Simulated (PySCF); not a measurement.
Calculation: PBE-D3(BJ)/def2-TZVP // PBE0-D4/def2-SVP (PySCF). All species are isolated molecules in the gas phase. One relaxed conformer stands for a flexible species; it need not be the lowest. 

Reference species (SMILES): `[SiH3]C(OC)(OC)[SiH3]` (C–O–C–Si torsion -170°, Si–C–O–C torsion -51°) (neutral, multiplicity 1).

| Property | Value |
|---|---|
| HOMO–LUMO gap | 5.53 eV |
| HOMO | -6.00 eV |

Changed species: `O(C(OC)(OC)OC)C` (0 of 4 OCH3 replaced by SiH3; the reference has 2 of 4 OCH3 replaced by SiH3).

### Question
What does the change do to the HOMO–LUMO gap and HOMO?

### Answer
the HOMO–LUMO gap rises by 1.42 eV, to 6.95 eV; the HOMO drops by 0.32 eV, to -6.32 eV.
